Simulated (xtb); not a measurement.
xtb input (GFN2-xTB):

```bash
xtb mol.xyz --gfn 2 --ohess tight --chrg -1 --uhf 0
```
mol.xyz:
```
13

C     -2.55537363    -0.30804445     0.78653288
Si    -0.91044615     0.44576212     0.14099369
C      0.36812104    -0.76173842    -0.25859617
Si     2.14614642     0.20275714    -0.62955825
H     -2.93669101    -1.00040140     0.03468704
H     -2.32652964    -0.89258063     1.69990263
H     -3.32128893     0.38735408     1.03690445
H     -0.54894994     1.43004225     1.23519307
H     -1.31910335     1.33022302    -0.96880378
H      0.08870038    -1.28935934    -1.20714059
H      0.49680524    -1.47868837     0.51723792
H      2.47545694     0.38980918     0.91516565
H      2.98832803    -1.09864446    -0.69030340
```

Output:

```
           -------------------------------------------------
          |                Calculation Setup                |
           -------------------------------------------------

           -------------------------------------------------
          |                 G F N 2 - x T B                 |
           -------------------------------------------------

        Reference                      10.1021/acs.jctc.8b01176
      * Hamiltonian:
        H0-scaling (s, p, d)           1.850000    2.230000    2.230000
        zeta-weighting                 0.500000
      * Dispersion:
        s8                             2.700000
        a1                             0.520000
        a2                             5.000000
        s9                             5.000000
      * Repulsion:
        kExp                           1.500000    1.000000
        rExp                           1.000000
      * Coulomb:
        alpha                          2.000000
        third order                    shell-resolved
        anisotropic                    true
        a3                             3.000000
        a5                             4.000000
        cn-shift                       1.200000
        cn-exp                         4.000000
        max-rad                        5.000000

          ...................................................
          :                      SETUP                      :
          :.................................................:
          :  # basis functions                  37          :
          :  # atomic orbitals                  35          :
          :  # shells                           19          :
          :  # electrons                        26          :
          :  max. iterations                   250          :
          :  Hamiltonian                  GFN2-xTB          :
          :  restarted?                      false          :
          :  GBSA solvation                  false          :
          :  PC potential                    false          :
          :  electronic temp.          300.0000000     K    :
          :  accuracy                    1.0000000          :
          :  -> integral cutoff          0.2500000E+02      :
          :  -> integral neglect         0.1000000E-07      :
          :  -> SCF convergence          0.1000000E-05 Eh   :
          :  -> wf. convergence          0.1000000E-03 e    :
          :  Broyden damping             0.4000000          :
          :  net charge                         -1          :
          :  unpaired electrons                  0          :
          ...................................................

 iter      E             dE          RMSdq      gap      omega  full diag
   1    -12.3986044 -0.123986E+02  0.707E+00    3.28       0.0  T
   2    -12.5460283 -0.147424E+00  0.614E+00    2.15       1.0  T
   3    -12.5550073 -0.897902E-02  0.453E+00    2.69       1.0  T
   4    -12.5507565  0.425086E-02  0.178E+00    2.24       1.0  T
   5    -12.5567598 -0.600329E-02  0.876E-01    2.71       1.0  T
   6    -12.5573943 -0.634567E-03  0.382E-01    2.72       1.0  T
[...]

 * 3 distinct bonds (by element types)

   Z      Z             #   av. dist./Å        max./Å        min./Å
   1 H    6 C           5     1.0915183     1.0947652     1.0894866
   1 H   14 Si          4     1.4856770     1.5021042     1.4719159
   6 C   14 Si          2     1.8979578     1.9340474     1.8618681

           -------------------------------------------------
          |               Frequency Printout                |
           -------------------------------------------------
 projected vibrational frequencies (cm⁻¹)
eigval :       -0.00    -0.00     0.00     0.00     0.00     0.00
eigval :       92.88   107.85   127.13   165.10   198.19   432.43
eigval :      593.43   610.20   661.36   665.50   685.39   722.81
eigval :      757.28   771.57   796.25   813.51   881.11   909.59
eigval :      965.69  1059.58  1372.43  1489.28  1529.84  1532.20
eigval :     1764.46  1815.34  2131.72  2150.53  2868.95  2919.35
Molecule has no symmetry elements
It seems to be the C1 point group
eigval :     2977.12  2984.51  2993.90
 reduced masses (amu)
   1: 17.78   2: 19.71   3: 11.57   4: 19.42   5: 18.80   6: 18.96   7: 14.82   8: 13.47
   9:  3.25  10: 12.02  11: 13.12  12:  3.93  13:  3.00  14: 10.28  15:  8.15  16:  7.01
  17:  8.40  18:  3.00  19:  4.03  20:  3.78  21:  3.40  22:  3.79  23: 11.02  24:  4.20
  25:  1.93  26:  4.59  27:  3.07  28:  2.09  29:  1.63  30:  1.63  31:  1.66  32:  1.93
  33:  2.08  34:  1.57  35:  1.85  36:  1.67  37:  1.88  38:  1.89  39:  1.39
 IR intensities (km·mol⁻¹)
   1:  6.32   2:  9.61   3:  2.64   4:  7.12   5:  8.11   6: 12.10   7: 30.30   8:  3.14
   9:  0.60  10:  9.46  11:  5.65  12: 40.05  13:  6.18  14:100.02  15: 37.98  16: 40.74
  17: 36.32  18:162.58  19: 87.76  20:302.46  21:207.37  22:129.70  23:500.44  24:143.74
  25: 16.99  26: 38.33  27:  0.27  28: 22.25  29:  2.16  30:  2.41  31:766.08  32:900.77
  33:630.92  34:269.71  35:158.40  36:107.44  37:136.48  38:113.44  39: 68.91
 Raman intensities (Ä⁴*amu⁻¹)
   1:  0.00   2:  0.00   3:  0.00   4:  0.00   5:  0.00   6:  0.00   7:  0.00   8:  0.00
   9:  0.00  10:  0.00  11:  0.00  12:  0.00  13:  0.00  14:  0.00  15:  0.00  16:  0.00
  17:  0.00  18:  0.00  19:  0.00  20:  0.00  21:  0.00  22:  0.00  23:  0.00  24:  0.00
  25:  0.00  26:  0.00  27:  0.00  28:  0.00  29:  0.00  30:  0.00  31:  0.00  32:  0.00
  33:  0.00  34:  0.00  35:  0.00  36:  0.00  37:  0.00  38:  0.00  39:  0.00
 output can be read by thermo (or use thermo option).
 writing <g98.out> molden fake output.
 recommended (thermochemical) frequency scaling factor: 1.0
           -------------------------------------------------
          |             Thermodynamic Functions             |
           -------------------------------------------------

c1  symmetry found (for desy threshold:  0.10E+00) used in thermo

          ...................................................
          :                      SETUP                      :
          :.................................................:
          :  # frequencies                          33      :
          :  # imaginary freq.                       0      :
          :  linear?                             false      :
          :  only rotor calc.                    false      :
          :  symmetry                               c1      :
          :  rotational number                       1      :
          :  scaling factor                  1.0000000      :
          :  rotor cutoff                   50.0000000 cm⁻¹ :
          :  imag. cutoff                  -20.0000000 cm⁻¹ :
          :.................................................:

    mode    ω/cm⁻¹     T·S(HO)/kcal·mol⁻¹    T·S(FR)/kcal·mol⁻¹   T·S(vib)
   ------------------------------------------------------------------------
       1     92.88    -1.07286 ( 92.25%)    -0.87281 (  7.75%)    -1.05737
       2    107.85    -0.98606 ( 95.58%)    -0.82859 (  4.42%)    -0.97910
       3    127.13    -0.89115 ( 97.66%)    -0.77989 (  2.34%)    -0.88855
       4    165.10    -0.74256 ( 99.17%)    -0.70253 (  0.83%)    -0.74223
       5    198.19    -0.64097 ( 99.60%)    -0.64844 (  0.40%)    -0.64100
   ------------------------------------------------------------------------

   temp. (K)  partition function   enthalpy   heat capacity  entropy
                                   cal/mol     cal/K/mol   cal/K/mol   J/K/mol
 298.15  VIB   75.1                 3105.634     21.154     18.915
         ROT  0.127E+06              888.752      2.981     26.339
         INT  0.956E+07             3994.387     24.135     45.254
         TR   0.816E+27             1481.254      4.968     39.362
         TOT                        5475.6405    29.1031    84.6157   354.0321

       T/K    H(0)-H(T)+PV         H(T)/Eh          T*S/Eh         G(T)/Eh
   ------------------------------------------------------------------------
    298.15    0.872599E-02    0.101098E+00    0.402036E-01    0.608940E-01
   ------------------------------------------------------------------------

         :::::::::::::::::::::::::::::::::::::::::::::::::::::
Note: The following floating-point exceptions are signalling: IEEE_UNDERFLOW_FLAG IEEE_DENORMAL
normal termination of xtb
         ::                  THERMODYNAMIC                  ::
         :::::::::::::::::::::::::::::::::::::::::::::::::::::
         :: total free energy         -12.363483763658 Eh   ::
         ::.................................................::
         :: total energy              -12.424377790072 Eh   ::
         :: zero point energy           0.092371687283 Eh   ::
         :: G(RRHO) w/o ZPVE           -0.031477660869 Eh   ::
         :: G(RRHO) contrib.            0.060894026413 Eh   ::
         :::::::::::::::::::::::::::::::::::::::::::::::::::::

optimized geometry written to: xtbopt.xyz

           -------------------------------------------------
          | TOTAL ENERGY              -12.424377790072 Eh   |
          | TOTAL ENTHALPY            -12.323280114157 Eh   |
          | TOTAL FREE ENERGY         -12.363483763658 Eh   |
          | GRADIENT NORM               0.000261750660 Eh/α |
          | HOMO-LUMO GAP               3.034693073564 eV   |
           -------------------------------------------------

------------------------------------------------------------------------
------------------------------------------------------------------------
 total:
 SCF:
 ANC optimizer:
 analytical hessian:
```

It need not be the lowest isomer of its formula. Whether it binds its extra electron was not tested at this geometry.
